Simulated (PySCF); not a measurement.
**Rf⁷⁷⁺ (rutherfordium, charge +77) across methods**

[Ar] 3d9, 2D determinant. All numbers are calculated (PySCF 2.14, the non-relativistic Hamiltonian (point nucleus), in an uncontracted even-tempered set (16 s from 27 bohr⁻², ratio 2.5; 10 p from 35 bohr⁻², ratio 2.5; 7 d from 35 bohr⁻², ratio 2.5; 4 f from 140 bohr⁻², ratio 2.7; 3 g from 210 bohr⁻², ratio 2.7)).

```csv
method,E (hartree),mean ε 3p β (eV),mean ε 3d α (eV),mean ε 3d β (eV),Σ⟨r²⟩ (bohr²),⟨S²⟩
PBE0,-28329.24,-10838.5,-10328.6,-10318.4,0.3481,0.750
BP86,-28331.08,-10809.0,-10301.7,-10292.5,0.3481,0.750
r2SCAN,-28330.17,-10823.3,-10311.7,-10301.5,0.3481,0.750
UHF,-28329.16615,-10927.5,-10409.0,-10396.2,0.3480,0.750
PBE,-28328.73,-10808.0,-10301.0,-10291.7,0.3482,0.750
LDA,-28316.26,-10805.3,-10299.5,-10289.7,0.3483,0.750
M06,-28329.45,-10843.3,-10333.3,-10322.5,0.3480,0.750
```

A non-relativistic calculation at this Z misses sizeable relativistic shifts. Spin-orbit coupling, absent here, splits the open shell strongly.
